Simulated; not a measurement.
Exchange energies: the exact (Fock) value of the Kohn-Sham orbitals and density-functional approximations, as 100 (|E| - |E exact|)/|E exact|, negative where the magnitude is too small. Species: Sr34+ [He] 2s2; I2+ [Kr] 4d10 5s2 5p3; Rf2+ [Rn] 5f14 7s2. All-electron calculation, non-relativistic Kohn-Sham, exchange-only B88, spin-polarised, spherical densities, point nucleus. Program: a radial shooting solver on a logarithmic mesh with Libxc functionals. Every spin shell is full or empty, so the densities are truly spherical. Functionals are evaluated on that one density, not self-consistently.

functional          Sr34+       I2+      Rf2+
exact (hartree)  -30.5296  -173.355  -527.408
LDA                -12.39     -4.76     -3.35
OPTX                0.00     +1.28     +2.23
AM05                -9.81     -4.44     -3.19
SOGGA               -5.23     -2.25     -1.59
G96                 -0.02     +0.34     +0.50
EV93                +4.34     -0.34     -0.54
TPSS                +0.58     -0.32     -0.46
SCAN                -0.46     +0.15     0.00
r2SCAN              -0.57     -0.12     -0.22
MS2                 +0.54     -0.61     -0.66

Run times: 3 timed runs behind this took 0.1 to 0.46 s of wall time each, on one thread (processor not recorded).
